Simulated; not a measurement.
Results of a calculation; reference values are marked as such.
Br2+, configuration [Ar] 3d10 4s1.5 4p3 5s0.5 (fractional occupations, a model configuration). Code: a radial shooting solver on a logarithmic mesh with Libxc functionals. Model: scalar-relativistic Kohn-Sham, PBE, spin-polarised, spherical densities, finite nucleus; open shells are filled with parallel spins first; Fermi nuclear charge, rms radius 4.1629 fm.

Normalised radial functions P(r) = r R(r), r in bohr:

r	4p up	4p down
0.005984	0.0056	0.0056
0.009217	0.0123	0.0122
0.0142	0.0260	0.0260
0.02187	0.0529	0.0527
0.03368	0.1002	0.0999
0.05147	0.1677	0.1671
0.07928	0.2339	0.2331
0.1221	0.2242	0.2233
0.1881	0.0429	0.0424
0.2898	-0.2676	-0.2671
0.4428	-0.3898	-0.3870
0.682	-0.0346	-0.0287
1.051	0.5721	0.5736
1.618	0.8361	0.8207
2.492	0.5185	0.5276
3.839	0.1335	0.1491
5.867	0.0113	0.0145
9.037	0.0002	0.0003

4p up: eigenvalue -32.124 eV, 2 radial nodes at r = 0.201, 0.700 bohr, <r> = 1.80 bohr, 90 % of the charge inside 2.66 bohr. 4p down (empty): eigenvalue -28.001 eV, 2 radial nodes at r = 0.201, 0.697 bohr, <r> = 1.83 bohr, 90 % of the charge inside 2.73 bohr.

The run behind this needed 0.19 s of wall time on one thread (processor not recorded).
